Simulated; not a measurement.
Results at the PBE0-D4/def2-TZVP geometry: HOMO–LUMO gap (PBE0/def2-TZVPP) 6.26 eV; size of the dipole moment (B3LYP/def2-TZVPP) 1.89 D; size of the dipole moment (PBE/def2-TZVPP) 1.71 D.

Task: Which molecule gave them?
A. `C=C=C(F)Cl`
B. `F[CH]1[NH][AlH]1`
C. `C=[N][SnH2][CH3]`
D. `FC1=CC1Cl`

Result: A. The others give `C=[N][SnH2][CH3]`: 6.19, 1.34, 1.25; `F[CH]1[NH][AlH]1`: 5.68, 2.56, 2.28; `FC1=CC1Cl`: 7.99, 2.30, 2.22.

B3LYP here is the variant with VWN-RPA as its local correlation; programs differ in this.

Wall-clock times of runs on species here: PBE0-D4/def2-TZVP vibrational analysis (3 runs), 86 s to 2 min each. They ran on 2 threads of various Arm Neoverse and Intel Xeon processors. Shared hosts; development build.
